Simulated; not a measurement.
`C[SiH]1[SiH2]CS1` → 2 C• + 8 H• + S• + 2 Si•  (atomization)

Calculated with an electronic-structure code (gas phase, PBE0-D4/def2-TZVP geometries, no zero-point term in ΔE). CCSD(T)/CBS is the MP2 limit (def2-TZVPP, def2-QZVPP) plus CCSD(T) − MP2 in def2-TZVPP, frozen cores. This one scheme is used for every species, atoms too. For atomizations the MP2-based limit and the directly extrapolated one differ by several kJ/mol either way, and by 10 to 25 for some Ge, Se and Sn compounds, so smaller differences from it don't rank the levels. Functionals use def2-TZVPP. No spin–orbit coupling; open shells (•) take unrestricted orbitals. Spin–orbit coupling would lower the free atoms: a little for C, S, Si.

CCSD(T)/CBS gives +1084.6 kcal/mol.

Task: Another level gave +1088.2 kcal/mol. Which?
A. r2SCANh/def2-TZVPP
B. r2SCAN-D4/def2-TZVPP
C. PBE-QIDH/def2-TZVPP
D. LC-ωPBE/def2-TZVPP

Result: B. r2SCAN-D4 1088.2, r2SCANh 1082.1, LC-ωPBE 1076.7, PBE-QIDH 1080.4 kcal/mol.

Largest T1 diagnostic among the species: 0.012.

In def2-TZVPP, CCSD(T) changes the Hartree–Fock value by +247.1 kcal/mol (the triples alone add +14.7 kcal/mol) and MP2 changes it by +254.3 kcal/mol; breaking electron pairs costs correlation energy, which Hartree–Fock lacks. From BLYP to BHLYP (50 % exact exchange), in def2-TZVPP and without D4, ΔE moves by −1.9 kcal/mol: exact exchange takes away binding that semilocal exchange gives to molecules. The D4 term adds +13.9 kcal/mol with B3LYP and +7.3 kcal/mol with PBE0; it sums over pairs of atoms, weighted by their polarisabilities, and B3LYP, whose exchange is more repulsive, gets the larger term.

B3LYP here is the variant with VWN-RPA as its local correlation; programs differ in this.

Wall-clock times of runs on species here (13 atoms): LC-wPBE/def2-TZVPP single point, 3.4 s; PBE0-D4/def2-TZVPP single point, 4.1 s; r2SCAN-D4/def2-TZVPP single point, 5.5 s; PBE0-D4/def2-TZVP relaxation, 25 s; PBE0-D4/def2-TZVP vibrational analysis, 2.7 min; CCSD(T)/def2-TZVPP single point, 3.5 min. They ran on 4 threads of Intel Xeon 6975P-C. The hosts were shared with other jobs. The program was a development build.
